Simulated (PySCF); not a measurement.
Atom-mapped SMILES (the numbers label the heavy atoms): `[cH:1]1[cH:2][cH:3][c:4]([C@@H:5]2[CH2:6][CH2:7][SiH2:8]2)[n:9][cH:10]1`; H(Xn) means a hydrogen on atom n. Ha(C6), Ha(C7), Ha(Si8) are cis to C4 on the ring; Hb(C6), Hb(C7), Hb(Si8) are trans to C4 on the ring.

Theoretical values (PySCF 2.14.0 with density-fitted response routines): geometry from GFN2-xTB, shieldings: GIAO PBE0/pcSseg-1. Single conformer, non-relativistic, isolated molecule.

List the cross peaks expected in HSQC, COSY and HMBC spectra.

## Answers



HSQC (one-bond C–H):
| δH | δC |
| --- | --- |
| 8.93 (H(C10)) | 156.0 (C10) |
| 7.70 (H(C2)) | 142.0 (C2) |
| 7.08 (H(C3)) | 125.1 (C3) |
| 7.07 (H(C1)) | 123.7 (C1) |
| 3.27 (Ha(C6)) | 31.5 (C6) |
| 3.17 (H(C5)) | 39.6 (C5) |
| 2.77 (Hb(C6)) | 31.5 (C6) |
| 1.59 (Hb(C7)) | 6.1 (C7) |
| 1.48 (Ha(C7)) | 6.1 (C7) |

COSY cross peaks (H two or three bonds apart, from the bond graph; peaks can be absent where the dihedral angle is near 90°):
| δH | δH |
| --- | --- |
| 8.93 (H(C10)) | 7.07 (H(C1)) |
| 7.70 (H(C2)) | 7.08 (H(C3)) |
| 7.70 (H(C2)) | 7.07 (H(C1)) |
| 5.05 (Hb(Si8)) | 4.85 (Ha(Si8)) |
| 5.05 (Hb(Si8)) | 3.17 (H(C5)) |
| 5.05 (Hb(Si8)) | 1.59 (Hb(C7)) |
| 5.05 (Hb(Si8)) | 1.48 (Ha(C7)) |
| 4.85 (Ha(Si8)) | 3.17 (H(C5)) |
| 4.85 (Ha(Si8)) | 1.59 (Hb(C7)) |
| 4.85 (Ha(Si8)) | 1.48 (Ha(C7)) |
| 3.27 (Ha(C6)) | 3.17 (H(C5)) |
| 3.27 (Ha(C6)) | 2.77 (Hb(C6)) |
| 3.27 (Ha(C6)) | 1.59 (Hb(C7)) |
| 3.27 (Ha(C6)) | 1.48 (Ha(C7)) |
| 3.17 (H(C5)) | 2.77 (Hb(C6)) |
| 2.77 (Hb(C6)) | 1.59 (Hb(C7)) |
| 2.77 (Hb(C6)) | 1.48 (Ha(C7)) |
| 1.59 (Hb(C7)) | 1.48 (Ha(C7)) |

HMBC (two and three bonds, from the bond graph):
| δH | δC |
| --- | --- |
| 8.93 (H(C10)) | 173.3 (C4), 142.0 (C2), 123.7 (C1) |
| 7.70 (H(C2)) | 173.3 (C4), 156.0 (C10), 125.1 (C3), 123.7 (C1) |
| 7.08 (H(C3)) | 173.3 (C4), 142.0 (C2), 123.7 (C1), 39.6 (C5) |
| 7.07 (H(C1)) | 156.0 (C10), 142.0 (C2), 125.1 (C3) |
| 5.05 (Hb(Si8)) | 173.3 (C4), 39.6 (C5), 31.5 (C6), 6.1 (C7) |
| 4.85 (Ha(Si8)) | 173.3 (C4), 39.6 (C5), 31.5 (C6), 6.1 (C7) |
| 3.27 (Ha(C6)) | 173.3 (C4), 39.6 (C5), 6.1 (C7) |
| 3.17 (H(C5)) | 173.3 (C4), 125.1 (C3), 31.5 (C6), 6.1 (C7) |
| 2.77 (Hb(C6)) | 173.3 (C4), 39.6 (C5), 6.1 (C7) |
| 1.59 (Hb(C7)) | 39.6 (C5), 31.5 (C6) |
| 1.48 (Ha(C7)) | 39.6 (C5), 31.5 (C6) |

Referencing at the same level of theory: $^{1}$H and $^{13}$C vs TMS.

Short H···H contacts in this conformer between protons four or more bonds apart (candidates for NOE cross peaks, intensity ∝ r⁻⁶): H(C3)···H(C5) 2.38 Å.

Shifts are as computed. Against solution values, carbons near 30 ppm lie about +3 ppm off and those near 130 ppm about +5 ppm. Of 1211 compounds with measured shifts, 218 miss one by over three times the rms of a fit or turn the order of signals round; such compounds aren't used in these exercises.

The PBE0/pcSseg-1 NMR shielding run behind this (21 atoms in its input) took 1.9 min on one thread of Arm Neoverse N1, with a peak memory of 1 GiB. The host was shared with other jobs, which can slow a run.
